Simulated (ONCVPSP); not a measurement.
# Pseudopotential generation for manganese: ONCV, PBE, scalar-relativistic.

Input for ONCVPSP 4.0.1:

```
# ATOM AND REFERENCE CONFIGURATION
# atsym  z   nc   nv     iexc    psfile
  Mn 25.00    3    4        4      upf
#
#   n    l    f
    1    0    2.00
    2    0    2.00
    2    1    6.00
    3    0    2.00
    3    1    6.00
    3    2    5.00
    4    0    1.00
#
# PSEUDOPOTENTIAL AND OPTIMIZATION
# lmax
    2
#
#   l,   rc,      ep,       ncon, nbas, qcut
    0    1.40    0.00    4    7    8.80
    1    1.05    0.00    4    9   11.40
    2    0.95    0.00    3    7    9.60
#
# LOCAL POTENTIAL
# lloc, lpopt,  rc(5),   dvloc0
    4    5    0.80    0.00
#
# VANDERBILT-KLEINMAN-BYLANDER PROJECTORs
# l, nproj, debl
    0    2    3.80
    1    2    0.90
    2    2    0.70
#
# MODEL CORE CHARGE
# icmod, fcfact, rcfact
    2    0.35    0.80
#
# LOG DERIVATIVE ANALYSIS
# epsh1, epsh2, depsh
   -5.00    5.00    0.04
#
# OUTPUT GRID
# rlmax, drl
    6.00    0.01
#
# TEST CONFIGURATIONS
# ncnf
    4
# nvcnf
#   n    l    f
    4
    3    0    2.00
    3    1    6.00
    3    2    5.00
    4    0    2.00
#
    4
    3    0    2.00
    3    1    6.00
    3    2    5.00
    4    0    0.00
#
    4
    3    0    2.00
    3    1    6.00
    3    2    4.00
    4    0    0.00
#
    4
    3    0    2.00
    3    1    5.00
    3    2    5.00
    4    0    2.00
#
```

Command:

```bash
oncvpsp.x < Mn.dat > Mn.out
```

The program printed (shortened: citation, most of the input echo, consistency checks and plot data are left out):

```
ONCVPSP  (Optimized Norm-Conservinng Vanderbilt PSeudopotential)
scalar-relativistic version 4.0.1

#   n    l    f        energy (Ha)
    1    0    2.00    -2.3658646E+02
    2    0    2.00    -2.7637696E+01
    2    1    6.00    -2.3457681E+01
    3    0    2.00    -3.4582377E+00
    3    1    6.00    -2.3089659E+00
    3    2    5.00    -5.4785911E-01
    4    0    1.00    -4.3650685E-01

Reference configufation results
  iterations    26
  all-electron total energy (Ha)   -1.15798646D+03

Begin loop to  construct optimized pseudo wave functions
and semi-local pseudopoentials for all angular momenta

Calculating optimized projector #   1

 for l=   0

    Fraction of norm inside rc  0.940048
    Optimizing pswf for qcut=   8.79 a_B^-1,  ecut=  38.66 Ha
    Residual kinetic energy error=  2.57D-06 Ha

    Energy error per electron        Cutoff
         Ha          eV             Ha
         0.01000     0.27211       18.23
         0.00100     0.02721       26.31
         0.00010     0.00272       31.86
         0.00001     0.00027       35.96

Calculating optimized projector #   2

 for l=   0

    Fraction of norm inside rc  0.051110
    Optimizing pswf for qcut=   8.79 a_B^-1,  ecut=  38.66 Ha
    Residual kinetic energy error=  3.64D-06 Ha

    Energy error per electron        Cutoff
         Ha          eV             Ha
         0.01000     0.27211        7.30
         0.00100     0.02721       23.42
         0.00010     0.00272       30.74
         0.00001     0.00027       36.41

WARNING wellstate: negative energy specified for n= 4 l=  1
WARNING scattering state with energy  0.25000000
WARNING will be used for the first projector

   Wellstate for l =  1  n =  5
     eigenvalue =   0.2500
     asymptotic potential =   0.7500
     half-point radius =  6.3296

Calculating optimized projector #   1

 for l=   1

    Fraction of norm inside rc  0.701921
    Optimizing pswf for qcut=  11.40 a_B^-1,  ecut=  64.98 Ha
    Residual kinetic energy error=  5.29D-06 Ha

    Energy error per electron        Cutoff
         Ha          eV             Ha
         0.01000     0.27211       21.98
         0.00100     0.02721       27.84
         0.00010     0.00272       50.29
         0.00001     0.00027       61.75

Calculating optimized projector #   2

 for l=   1

    Fraction of norm inside rc  0.023515
    Optimizing pswf for qcut=  11.40 a_B^-1,  ecut=  64.98 Ha
    Residual kinetic energy error=  7.42D-07 Ha

    Energy error per electron        Cutoff
         Ha          eV             Ha
         0.01000     0.27211       15.40
         0.00100     0.02721       22.28
         0.00010     0.00272       28.75
         0.00001     0.00027       52.29

   Wellstate for l =  2  n =  4
     eigenvalue =   0.1521
     asymptotic potential =   0.6521
     half-point radius =  5.0421

Calculating optimized projector #   1

 for l=   2

    Fraction of norm inside rc  0.444275
    Optimizing pswf for qcut=   9.61 a_B^-1,  ecut=  46.14 Ha
    Residual kinetic energy error=  1.92D-02 Ha

    Energy error per electron        Cutoff
         Ha          eV             Ha
         0.01000     0.27211       54.64
         0.00100     0.02721      207.75

Calculating optimized projector #   2

 for l=   2

    Fraction of norm inside rc  0.061170
    Optimizing pswf for qcut=   9.61 a_B^-1,  ecut=  46.14 Ha
    Residual kinetic energy error=  3.49D-03 Ha

    Energy error per electron        Cutoff
         Ha          eV             Ha
         0.01000     0.27211       40.23
         0.00100     0.02721       66.42
         0.00010     0.00272      271.23
         0.00001     0.00027      479.37

Construct Vanderbilt / Kleinmman-Bylander projectors

B matrix Hermiticity error, ll=   0
   1   2    2.8896E-04

  Orthonormal projector coefficients  1.5957E+01  2.4054E+00

B matrix Hermiticity error, ll=   1
   1   2   -1.8850E-04

  Orthonormal projector coefficients  9.1315E+00  1.4400E+00

B matrix Hermiticity error, ll=   2
   1   2    5.3149E-05

  Orthonormal projector coefficients -5.6243E+01 -5.7121E+00

Model core correction analysis
  based on d2Exc/dn_idn_j

d2excae - all-electron derivatives

   -4.273445D-02   -3.941199D-02   -2.821535D-02   -2.748158D-03
   -3.941228D-02   -3.756399D-02   -2.791383D-02   -3.374015D-03
   -2.821585D-02   -2.791411D-02   -2.588133D-02   -9.907360D-03
   -2.747240D-03   -3.372259D-03   -9.903784D-03   -4.247939D-02

d2excps - pseudofunction derivatives with no core correction

   -4.874193D-02   -4.036214D-02   -3.023296D-02   -3.437376D-03
   -4.036344D-02   -3.879239D-02   -3.075782D-02   -3.456141D-03
   -3.023360D-02   -3.075805D-02   -2.786389D-02   -9.986207D-03
   -3.436736D-03   -3.454381D-03   -9.982641D-03   -4.255576D-02

rms 2nd derivative error    2.071191E-03

amplitude prefactor, scale prefactor
    9.6871    1.2032

d2excps - pseudofunction derivatives with core correction

   -3.892376D-02   -3.763623D-02   -2.945430D-02   -2.544256D-03
   -3.763620D-02   -3.761302D-02   -3.038136D-02   -3.194777D-03
   -2.945450D-02   -3.038158D-02   -2.778158D-02   -9.899809D-03
   -2.543304D-03   -3.193008D-03   -9.896240D-03   -4.247579D-02

rms 2nd derivative error    1.577902E-03

Pseudoatom total energy -103.806146

Diagnostic tests using Vanderbilt-Kleinman-Bylander pseudopotentials
  1 or more projectors used as specified by nproj input data

   l    rcore       rmatch      e in        delta e   norm test  slope test

   0   1.4004385   1.4429588  -3.4582377   0.0000026   1.0001612   1.0001515
   0   1.4004385   1.4429588  -0.4365069   0.0000054   1.0000403   1.0000334

   1   1.0508990   1.0828065  -2.3089659  -0.0000261   1.0001462   1.0001850
   1   1.0508990   1.0828065   0.2500000   0.0000144   1.0003634   1.0003634

   2   0.9549778   0.9839730  -0.5478591  -0.0004819   0.9999439   0.9981759
   2   0.9549778   0.9839730   0.1521409  -0.0010389   1.0002042   1.0002042

 Testing for bound ghosts
   n   l    E NL Schr. Eq   E Basis Diag.   E Cutoff

   1   0       -3.458235       -3.458231     96.87
   2   0       -0.436501       -0.336835     96.87

   2   1       -2.308992       -2.307907    357.66

   3   2       -0.548341       -0.503174    282.14

 Testing for highly-localized positive-energy ghosts
       l    <radius>/rc     E Basis Diag.   E Cutoff

       0        0.948456       11.576594     96.87  WARNING - GHOST(+)

       2        0.818570      140.296335    282.14  WARNING - GHOST(+)

Test configuration 0

   n   l     f        eae           eps        diff
   1   0  2.0000 -236.58646210
   2   0  2.0000  -27.63769634
   2   1  6.0000  -23.45768062
   3   0  2.0000   -3.45823770   -3.45823506    2.65D-06
   3   1  6.0000   -2.30896586   -2.30899200   -2.61D-05
   3   2  5.0000   -0.54785911   -0.54834096   -4.82D-04
   4   0  1.0000   -0.43650685   -0.43650146    5.40D-06

    Total energies and differences
      AE_ref= -1.15798646D+03  AE_tst= -1.15798646D+03  dif=  0.00D+00
      PS_ref= -1.03806146D+02  PS_tst= -1.03806146D+02  dif=  3.41D-13
      PSP excitation error= -3.41D-13

Test configuration 1

   n   l     f        eae           eps        diff
   1   0  2.0000 -236.28156533
   2   0  2.0000  -27.33959878
   2   1  6.0000  -23.15901013
   3   0  2.0000   -3.15601129   -3.15587719    1.34D-04
   3   1  6.0000   -2.00626481   -2.00625726    7.55D-06
   3   2  5.0000   -0.24883309   -0.24916638   -3.33D-04
   4   0  2.0000   -0.18768735   -0.18769390   -6.55D-06

    Total energies and differences
      AE_ref= -1.15798646D+03  AE_tst= -1.15829576D+03  dif= -3.09D-01
      PS_ref= -1.03806146D+02  PS_tst= -1.04115473D+02  dif= -3.09D-01
      PSP excitation error=  3.09D-05

Test configuration 2

   n   l     f        eae           eps        diff
   1   0  2.0000 -236.94529016
   2   0  2.0000  -27.98656573
   2   1  6.0000  -23.80738106
   3   0  2.0000   -3.81096504   -3.81132139   -3.56D-04
   3   1  6.0000   -2.66172490   -2.66186850   -1.44D-04
   3   2  5.0000   -0.89366356   -0.89438982   -7.26D-04

    Total energies and differences
      AE_ref= -1.15798646D+03  AE_tst= -1.15741322D+03  dif=  5.73D-01
      PS_ref= -1.03806146D+02  PS_tst= -1.03232862D+02  dif=  5.73D-01
      PSP excitation error= -4.02D-05

Test configuration 3

   n   l     f        eae           eps        diff
   1   0  2.0000 -237.63747944
   2   0  2.0000  -28.70325357
   2   1  6.0000  -24.52193477
   3   0  2.0000   -4.47717876   -4.47937549   -2.20D-03
   3   1  6.0000   -3.31818261   -3.31879290   -6.10D-04
   3   2  4.0000   -1.51418555   -1.51402360    1.62D-04

    Total energies and differences
      AE_ref= -1.15798646D+03  AE_tst= -1.15621816D+03  dif=  1.77D+00
      PS_ref= -1.03806146D+02  PS_tst= -1.02037328D+02  dif=  1.77D+00
      PSP excitation error= -5.18D-04

Test configuration 4

   n   l     f        eae           eps        diff
   1   0  2.0000 -237.01245356
   2   0  2.0000  -27.98598383
   2   1  6.0000  -23.81480450
   3   0  2.0000   -3.73025592   -3.73300118   -2.75D-03
   3   1  5.0000   -2.57198420   -2.57146446    5.20D-04
   3   2  5.0000   -0.77432209   -0.77519038   -8.68D-04
   4   0  2.0000   -0.50289496   -0.50299401   -9.90D-05

    Total energies and differences
      AE_ref= -1.15798646D+03  AE_tst= -1.15601806D+03  dif=  1.97D+00
      PS_ref= -1.03806146D+02  PS_tst= -1.01837428D+02  dif=  1.97D+00
      PSP excitation error= -3.13D-04
```

The run took about 4.6 s on one core of a shared server CPU.
